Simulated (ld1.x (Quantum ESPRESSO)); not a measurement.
# LDA (PZ) TM dataset for At, scalar-relativistic all-electron reference.

ld1.x (Quantum ESPRESSO) 7.5 was run on this input:

```
&input
   title='At', zed=85., rel=1, dft='PZ', iswitch=3,
   config='[Xe] 4f14 5d10 6s1 6p6',
   nld=2, rlderiv=2.30, eminld=-4.0, emaxld=5.0, deld=0.02
 /
 &inputp
   pseudotype=2, tm=.true., lloc=0,
   nlcc=.true., new_core_ps=.true., rcore=1.75,
   file_pseudopw='At.UPF', file_wfcaegen='ae.wfc', file_wfcncgen='nc.wfc', file_beta='beta', file_chi='chi'
 /
2
6P  2  1   6.00   0.00  2.10  2.10  0.0
6S  1  0   1.00   0.00  1.75  1.75  0.0
 &test
   configts(1)='6s1 6p6'
 /
```

Command:

```bash
ld1.x < At.in > At.out
```

The program printed (shortened: banner, matrices, multipoles, cross overlaps and the repeated all-electron block are left out):

```
Program LD1 v.7.5
     --------------------------- All-electron run ----------------------------

     At
     scalar relativistic calculation

     atomic number is 85.00
     dft =PZ   lsd =0 sic =0 latt =0  beta=0.20 tr2=1.0E-14
     Exchange-correlation= PZ
                           (   1   1   0   0   0   0   0)
     mesh =1285 r(mesh) = 100.21809 a.u. xmin = -7.00 dx = 0.01250
     1 Ry =  13.60569312 eV, c = 137.03599908

     n l     nl                  e(Ry)          e(Ha)          e(eV)
     1 0     1S 1( 2.00)     -7046.5117     -3523.2558    -95872.6754
     2 0     2S 1( 2.00)     -1277.6516      -638.8258    -17383.3350
     2 1     2P 1( 6.00)     -1086.7242      -543.3621    -14785.6366
     3 0     3S 1( 2.00)      -311.8019      -155.9009     -4242.2804
     3 1     3P 1( 6.00)      -257.6616      -128.8308     -3505.6642
     4 0     4S 1( 2.00)       -73.4750       -36.7375      -999.6782
     4 1     4P 1( 6.00)       -55.7465       -27.8733      -758.4704
     3 2     3D 1(10.00)      -204.9788      -102.4894     -2788.8791
     5 0     5S 1( 2.00)       -13.8475        -6.9237      -188.4048
     5 1     5P 1( 6.00)        -8.7135        -4.3568      -118.5536
     4 2     4D 1(10.00)       -36.0317       -18.0159      -490.2368
     4 3     4F 1(14.00)       -14.4475        -7.2237      -196.5679
     5 2     5D 1(10.00)        -3.0335        -1.5168       -41.2735
     6 0     6S 1( 1.00)        -1.5155        -0.7577       -20.6190
     6 1     6P 1( 6.00)        -0.5485        -0.2743        -7.4632

     final scf error:  1.1E-15 reached in  28 iterations

     Etot =  -45710.975441 Ry,  -22855.487721 Ha, -621929.504206 eV

     Ekin =   52244.427065 Ry,   26122.213532 Ha,  710821.642028 eV
     Encl = -114582.605659 Ry,  -57291.302829 Ha,-1558975.769829 eV
     Eh   =   17425.521886 Ry,    8712.760943 Ha,  237086.303284 eV
     Exc  =    -798.318733 Ry,    -399.159366 Ha,  -10861.679689 eV

     normalization and overlap integrals

     s(1S/1S) =  1.000000  <r> =   0.0153  <r2> =    0.0003  r(max) =   0.0093
     s(2S/2S) =  1.000000  <r> =   0.0643  <r2> =    0.0049  r(max) =   0.0541
     s(2P/2P) =  1.000000  <r> =   0.0588  <r2> =    0.0042  r(max) =   0.0454
     s(3S/3S) =  1.000000  <r> =   0.1660  <r2> =    0.0315  r(max) =   0.1526
     s(3P/3P) =  1.000000  <r> =   0.1686  <r2> =    0.0330  r(max) =   0.1545
     s(4S/4S) =  1.000000  <r> =   0.3634  <r2> =    0.1490  r(max) =   0.3438
     s(4P/4P) =  1.000000  <r> =   0.3887  <r2> =    0.1716  r(max) =   0.3660
     s(3D/3D) =  1.000000  <r> =   0.1529  <r2> =    0.0273  r(max) =   0.1249
     s(5S/5S) =  1.000000  <r> =   0.7877  <r2> =    0.6943  r(max) =   0.7370
     s(5P/5P) =  1.000000  <r> =   0.8942  <r2> =    0.8999  r(max) =   0.8145
     s(4D/4D) =  1.000000  <r> =   0.4066  <r2> =    0.1906  r(max) =   0.3706
     s(4F/4F) =  1.000000  <r> =   0.4178  <r2> =    0.2072  r(max) =   0.3270
     s(5D/5D) =  1.000000  <r> =   1.1202  <r2> =    1.4404  r(max) =   0.9703
     s(6S/6S) =  1.000000  <r> =   1.9289  <r2> =    4.1916  r(max) =   1.7029
     s(6P/6P) =  1.000000  <r> =   2.5740  <r2> =    7.6004  r(max) =   2.1326

     ------------------------ End of All-electron run ------------------------

     --------------------- Generating NC pseudopotential ---------------------

      Generating local pot.: lloc=0, matching radius rcloc =   1.7500

      Computing core charge for nlcc:

       r > 1.77 : true rho core
      Core charge pseudized with two Bessel functions
      Integrated core pseudo-charge :  14.24

      Wfc   6P  rcut= 2.080  Using Troullier-Martins method

     ------------------- End of pseudopotential generation -------------------

     Computing logarithmic derivative in   2.31317
     Computing logarithmic derivative in   2.31317
     Computing the partial wave expansion
       no projector for channel:   0
     R is outside the sphere for l=    1 j= 0.00

     ---------------------- Testing the pseudopotential ----------------------

     At
     scalar relativistic calculation

     atomic number is 85.00   valence charge is  7.00
     dft =PZ   lsd =0 sic =0 latt =0  beta=0.20 tr2=1.0E-14
     mesh =1285 r(mesh) = 100.21809 xmin = -7.00 dx = 0.01250

     n l     nl             e AE (Ry)        e PS (Ry)    De AE-PS (Ry)
     1 0     6S   1( 1.00)       -1.51547       -1.51548        0.00001
     2 1     6P   1( 6.00)       -0.54854       -0.54854        0.00000

     eps = 3.0E-15  iter = 11

     Etot =  -45710.975441 Ry,  -22855.487721 Ha, -621929.504206 eV
     Etotps =   -44.437426 Ry,     -22.218713 Ha,    -604.601987 eV

     Ekin =       6.134071 Ry,       3.067036 Ha,      83.458288 eV
     Encl =     -41.520568 Ry,     -20.760284 Ha,    -564.916109 eV
     Ehrt =      17.774914 Ry,       8.887457 Ha,     241.840024 eV
     Ecxc =     -28.202764 Ry,     -14.101382 Ha,    -383.718147 eV
     (Ecc =     -22.695099 Ry,     -11.347549 Ha,    -308.782550 eV)
     Epseu=       1.376920 Ry,       0.688460 Ha,      18.733956 eV

     ---------------------- End of pseudopotential test ----------------------
```

Generation and configuration tests took about 2.1 s on one core of a shared server CPU.

Transferability test of the new file with ld1.x, input:

```
&input
   title='At', zed=85., rel=1, dft='PZ', iswitch=2,
   config='[Xe] 4f14 5d10 6s1 6p6'
 /
 &test
   file_pseudo='At.UPF', nconf=10,
   configts(1)='6s1 6p6',
   configts(2)='6s2 6p5',
   configts(3)='6s2 6p4',
   configts(4)='6s2 6p3',
   configts(5)='6s2 6p2',
   configts(6)='6s2 6p1',
   configts(7)='6s1 6p5',
   configts(8)='6s2 6p4.5',
   configts(9)='6s1 6p6', lsdts(9)=1,
   configts(10)='6s2 6p5', lsdts(10)=1
 /
```

```bash
ld1.x < At.test.in > At.test.out
```

Pseudopotential blocks of its output, shortened (energy terms left out):

```
     ---------------------- Testing the pseudopotential ----------------------

     n l     nl             e AE (Ry)        e PS (Ry)    De AE-PS (Ry)
     1 0     6S   1( 1.00)       -1.51547       -1.51548        0.00001
     2 1     6P   1( 6.00)       -0.54854       -0.54854        0.00000

     eps = 3.0E-15  iter = 11

     Etot =  -45710.975441 Ry,  -22855.487721 Ha, -621929.504207 eV
     Etotps =   -44.437426 Ry,     -22.218713 Ha,    -604.601986 eV

     ---------------------- End of pseudopotential test ----------------------

          ---------------------- Testing the pseudopotential ----------------------

     n l     nl             e AE (Ry)        e PS (Ry)    De AE-PS (Ry)
     1 0     6S   1( 2.00)       -1.44522       -1.44190       -0.00331
     2 1     6P   1( 5.00)       -0.50378       -0.50345       -0.00033

     eps = 9.1E-16  iter = 14

     Etot =  -45711.929594 Ry,  -22855.964797 Ha, -621942.486113 eV
     Etotps =   -45.390235 Ry,     -22.695117 Ha,    -617.565607 eV
     dEtot_ae =      -0.954153 Ry
     dEtot_ps =      -0.952809 Ry,   Delta E=      -0.001344 Ry

     ---------------------- End of pseudopotential test ----------------------

          ---------------------- Testing the pseudopotential ----------------------

     n l     nl             e AE (Ry)        e PS (Ry)    De AE-PS (Ry)
     1 0     6S   1( 2.00)       -2.07150       -2.06866       -0.00285
     2 1     6P   1( 4.00)       -1.08031       -1.07988       -0.00043

     eps = 3.9E-16  iter =  6

     Etot =  -45711.143738 Ry,  -22855.571869 Ha, -621931.793998 eV
     Etotps =   -44.604429 Ry,     -22.302214 Ha,    -606.874169 eV
     dEtot_ae =      -0.168297 Ry
     dEtot_ps =      -0.167002 Ry,   Delta E=      -0.001294 Ry

     ---------------------- End of pseudopotential test ----------------------

          ---------------------- Testing the pseudopotential ----------------------

     n l     nl             e AE (Ry)        e PS (Ry)    De AE-PS (Ry)
     1 0     6S   1( 2.00)       -2.76349       -2.76282       -0.00067
     2 1     6P   1( 3.00)       -1.71722       -1.71784        0.00062

     eps = 1.2E-15  iter =  9

     Etot =  -45709.750058 Ry,  -22854.875029 Ha, -621912.832014 eV
     Etotps =   -43.210084 Ry,     -21.605042 Ha,    -587.903140 eV
     dEtot_ae =       1.225384 Ry
     dEtot_ps =       1.227343 Ry,   Delta E=      -0.001959 Ry

     ---------------------- End of pseudopotential test ----------------------

          ---------------------- Testing the pseudopotential ----------------------

     n l     nl             e AE (Ry)        e PS (Ry)    De AE-PS (Ry)
     1 0     6S   1( 2.00)       -3.50630       -3.51046        0.00416
     2 1     6P   1( 2.00)       -2.40121       -2.40499        0.00378

     eps = 7.0E-15  iter =  9

     Etot =  -45707.695408 Ry,  -22853.847704 Ha, -621884.877079 eV
     Etotps =   -41.152406 Ry,     -20.576203 Ha,    -559.907012 eV
     dEtot_ae =       3.280033 Ry
     dEtot_ps =       3.285020 Ry,   Delta E=      -0.004987 Ry

     ---------------------- End of pseudopotential test ----------------------

          ---------------------- Testing the pseudopotential ----------------------

     n l     nl             e AE (Ry)        e PS (Ry)    De AE-PS (Ry)
     1 0     6S   1( 2.00)       -4.29023       -4.30310        0.01288  !
     2 1     6P   1( 1.00)       -3.12280       -3.13322        0.01042  !

     eps = 1.7E-17  iter =  7

     Etot =  -45704.937588 Ry,  -22852.468794 Ha, -621847.355034 eV
     Etotps =   -38.386431 Ry,     -19.193216 Ha,    -522.274001 eV
     dEtot_ae =       6.037853 Ry
     dEtot_ps =       6.050995 Ry,   Delta E=      -0.013142 Ry

     ---------------------- End of pseudopotential test ----------------------

          ---------------------- Testing the pseudopotential ----------------------

     n l     nl             e AE (Ry)        e PS (Ry)    De AE-PS (Ry)
     1 0     6S   1( 1.00)       -2.14586       -2.14691        0.00105
     2 1     6P   1( 5.00)       -1.13178       -1.13220        0.00042

     eps = 7.9E-15  iter =  9

     Etot =  -45710.141165 Ry,  -22855.070583 Ha, -621918.153301 eV
     Etotps =   -43.602611 Ry,     -21.801306 Ha,    -593.243746 eV
     dEtot_ae =       0.834276 Ry
     dEtot_ps =       0.834815 Ry,   Delta E=      -0.000539 Ry

     ---------------------- End of pseudopotential test ----------------------

          ---------------------- Testing the pseudopotential ----------------------

     n l     nl             e AE (Ry)        e PS (Ry)    De AE-PS (Ry)
     1 0     6S   1( 2.00)       -1.74884       -1.74560       -0.00324
     2 1     6P   1( 4.50)       -0.78337       -0.78290       -0.00047

     eps = 4.1E-15  iter = 13

     Etot =  -45711.608748 Ry,  -22855.804374 Ha, -621938.120781 eV
     Etotps =   -45.069439 Ry,     -22.534719 Ha,    -613.200951 eV
     dEtot_ae =      -0.633307 Ry
     dEtot_ps =      -0.632012 Ry,   Delta E=      -0.001294 Ry

     ---------------------- End of pseudopotential test ----------------------

          ---------------------- Testing the pseudopotential ----------------------

     n l     nl             e AE (Ry)        e PS (Ry)    De AE-PS (Ry)
     1 0     6S   1( 1.00)       -1.53717       -1.53752        0.00035
     2 1     6P   1( 3.00)       -0.56422       -0.56457        0.00035
     1 0     6S   2( 0.00)       -1.49280       -1.49253       -0.00026
     2 1     6P   2( 3.00)       -0.53245       -0.53213       -0.00032

     eps = 5.6E-15  iter = 14

     Etot =  -45710.986514 Ry,  -22855.493257 Ha, -621929.654857 eV
     Etotps =   -44.448661 Ry,     -22.224330 Ha,    -604.754839 eV
     dEtot_ae =      -0.011073 Ry
     dEtot_ps =      -0.011234 Ry,   Delta E=       0.000162 Ry

     ---------------------- End of pseudopotential test ----------------------

          ---------------------- Testing the pseudopotential ----------------------

     n l     nl             e AE (Ry)        e PS (Ry)    De AE-PS (Ry)
     1 0     6S   1( 1.00)       -1.45939       -1.45642       -0.00297
     2 1     6P   1( 3.00)       -0.51883       -0.51861       -0.00022
     1 0     6S   2( 1.00)       -1.42856       -1.42491       -0.00366
     2 1     6P   2( 2.00)       -0.48638       -0.48593       -0.00045

     eps = 5.4E-15  iter = 14

     Etot =  -45711.937689 Ry,  -22855.968844 Ha, -621942.596252 eV
     Etotps =   -45.398391 Ry,     -22.699196 Ha,    -617.676580 eV
     dEtot_ae =      -0.962248 Ry
     dEtot_ps =      -0.960965 Ry,   Delta E=      -0.001283 Ry

     ---------------------- End of pseudopotential test ----------------------
```
